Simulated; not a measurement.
```yaml
crystal:
  periodic: [true, true, true]
  atoms:
    - {symbol: Al, position_ang: [-0.860779, 1.005277, 0.528724]}
    - {symbol: O, position_ang: [0.513727, -0.030710, 0.408244]}
    - {symbol: C, position_ang: [0.862273, -0.954882, -0.466531]}
    - {symbol: S, position_ang: [2.214596, -1.829728, -0.401029]}
    - {symbol: H, position_ang: [-1.953414, 0.869336, -0.600464]}
    - {symbol: H, position_ang: [-0.855593, 1.970628, 1.765574]}
    - {symbol: H, position_ang: [0.140491, -1.098022, -1.280218]}
basis:
  gaussian: {orbitals: STO-3G}
hamiltonian: {xc: {name: B3LYP}, dispersion: d3bjatm}
output: {forces: true}
```

```sh
$ dft run in.yaml --threads 2 --pin off --events-out ev --progress --plain --max-ram 4352MiB
```

Shortened log:

```
Error: YAML parse error: error: line 2 column 3: crystal: missing field `lattice` (a structure is typed as `lattice` and `atoms`, a molecule's as `atoms` in Å alone, or read from a run's directory, `checkpoint`)
 --> <input>:2:3
1 | crystal:
2 |   periodic: [true, true, true]
3 |   atoms:
4 |     - {symbol: Al, position_ang: [-0.860779, 1.005277, 0.528724]}
```

In this input the molecule is marked periodic without a cell. The input was rejected before any iteration.
